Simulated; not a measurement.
**Ligand exchange: HBr + C3H9NSi → SiH3Br + C3H7N**

Species: HBr (hydrogen bromide), singlet; C3H9NSi `C=CCN[SiH3]`, singlet; SiH3Br `[SiH3]Br`, singlet; C3H7N (allylamine) `C=CCN`, singlet. The partners trade H for SiH3: Br–H and N–SiH3 bonds give way to Br–SiH3 and N–H.

Shapes, held fixed at every level: PBE0-D4/def2-TZVP. Flexible molecules stand in one conformer, not always the lowest. Programs: an electronic-structure code. The zero-point and thermal change to 298 K, harmonic and unscaled (PBE0-D4/def2-TZVP), is +9.6 kJ/mol.

Task: Estimate ΔH(298 K) of this reaction.

Result: The highest level, CCSD(T)/def2-TZVPP, gives ΔH(298 K) = -26.4 kJ/mol; the levels span -36.3 to -21.7. The column of differences is taken from that level and isn't an error. No measured value is set beside it here. Relativity is left out for Br. Outer-core shells of Br are correlated in most correlated rows, in sets that cover them unevenly.

```csv
level,kind,ΔH(298 K) (kJ/mol),less CCSD(T)/def2-TZVPP
HF/def2-SVP,Hartree–Fock,-31.7,-5.3
HF/def2-TZVPP,Hartree–Fock,-36.3,-9.9
SPW92/def2-TZVPP,LDA,-21.7,+4.7
BHLYP-D4/def2-TZVPP,global hybrid,-27.8,-1.4
PBE0-D4/def2-TZVPP,global hybrid,-31.9,-5.5
CCSD/def2-SVP,coupled cluster or CI,-22.8,+3.6
CCSD/def2-TZVPP,coupled cluster or CI,-27.5,-1.1
CCSD(T)/def2-TZVPP,coupled cluster or CI,-26.4,0.0
```

Timing: 24 timed runs behind this (inputs of 2 to 14 atoms) needed 0.34 s to 5.4 min of wall time each (median 2.1 s), on 2 to 4 threads of AMD EPYC 7R13 or Arm Neoverse V1 (where recorded). Some hosts were shared, and the program was a development build.
